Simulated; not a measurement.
Species: BaF2, charge 0, multiplicity 3. SMILES of the parent species: [F][Ba][F]
Structure (B3LYP-D3(BJ)/def2-TZVP minimum search):
```xyz
3

Ba     0.0000     0.0000     0.0000
F      0.0000     0.0000     2.2922
F      0.0000     0.0000    -2.2922
```
Charge 0, spin multiplicity 3. This linear triplet is an excited state; the ground state of BaF2 is a closed-shell singlet.

Computed values are from the program. Frozen core in correlated methods unless marked; unrestricted references for open shells; no spin-orbit coupling. The frozen core is the preceding noble-gas configuration, with the filled d and f shells of earlier blocks. The outer core of K, Ca and their heavier congeners is not correlated, a term that matters for these elements. Past Kr the def2 sets carry scalar-relativistic core potentials.

In the largest basis the Hartree-Fock reference is not the lowest determinant (it is unstable), so HF and MP2 rows are strained.  The program attaches cautions to coupled-cluster runs of this state: other roots.

Question: What is the highest harmonic wavenumber at B3LYP-D3(BJ)/def2-TZVP?

Answer: 298 cm⁻¹.

Question: What is the T1 diagnostic at CCSD/def2-TZVPPD?

Answer: 0.026.

Question: What is the zero-point energy at B3LYP-D3(BJ)/def2-TZVP, harmonic?

Answer: 4.3 kJ/mol.
